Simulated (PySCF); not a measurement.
Cartesian coordinates (Å):
```xyz
19

Zn    -0.0057     0.3038     0.0809
N      0.0294     0.7487    -1.6764
C      0.9541     0.1673    -2.6187
C     -0.7886     1.7936    -2.2422
H      0.4325    -0.2888    -3.5006
H      1.6755     0.9165    -3.0404
H      1.5596    -0.6369    -2.1509
H     -0.1853     2.6526    -2.6391
H     -1.4098     1.4293    -3.1022
H     -1.4912     2.2113    -1.4909
N     -0.0400    -0.1855     1.8264
C     -0.9347    -1.1904     2.3462
C      0.7458     0.4682     2.8445
H     -0.3891    -2.0059     2.8897
H     -1.6782    -0.7760     3.0776
H     -1.5158    -1.6766     1.5348
H      0.1163     0.9944     3.6101
H      1.3875    -0.2532     3.4155
H      1.4263     1.2285     2.4069
```
Charge 0, spin multiplicity 1.

Task: Estimate the charge on the central atom (Mulliken), total energy and dipole moment that PBE-D3(BJ)/def2-TZVP // PBE-D3(BJ)/def2-SVP (PySCF) returns for this input.

Result: 
```yaml
charge on the central atom (Mulliken): 0.04 e
total_energy: -2048.0123 Ha
dipole_moment: 0.07 D
```
